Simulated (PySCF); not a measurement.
# Lr(III) with different ligands

Computed with PySCF 2.14.0, PBE0, def2-SVP on the ligands, density fitting, scalar-relativistic core potentials, no spin-orbit coupling, vacuum. The metal has Stuttgart RSC 1997 with ECP60. Each complex is relaxed within the symmetry of a template of the same shape. Distances are means of the shortest metal–ligand contacts, charges and spins Mulliken's.

```
complex  point group  M–first ligand (Å)  charge on M (e)  dipole (D)  HOMO–LUMO gap (eV)  strongest infrared band, degenerate modes summed (cm⁻¹)  unstable modes (below −25 cm⁻¹)
  LrOCl           Cs               1.832             0.75        7.53                3.87                                                      838                                0
   LrOF           Cs               1.843             0.86        7.62                3.76                                                      818                                0
   LrSF           Cs               2.304             0.70        7.57                2.98                                                      583                                0
```

Problem. What does the calculation give for LrO(OH)?

Solution. point group: Cs, M–first ligand (Å): 1.847, charge on M (e): 0.73, dipole (D): 6.01, HOMO–LUMO gap (eV): 3.90, unstable modes (below −25 cm⁻¹): 0.
```xyz
4

Lr   -0.0563   -0.0386   -0.4349
O     1.0825    0.0315    1.0180
O    -1.9245    0.0208    0.3317
H    -2.2023    0.0756    1.2505
```

One start shape was tried for each, so a minimum needn't be the lowest isomer.

Timing: 12 timed runs behind this (inputs of 3 to 4 atoms) took 8.7 s to 3.4 min of wall time each (median 34 s), on 2 threads of various AMD EPYC and Arm Neoverse processors. The hosts were shared with other jobs, which can slow a run.
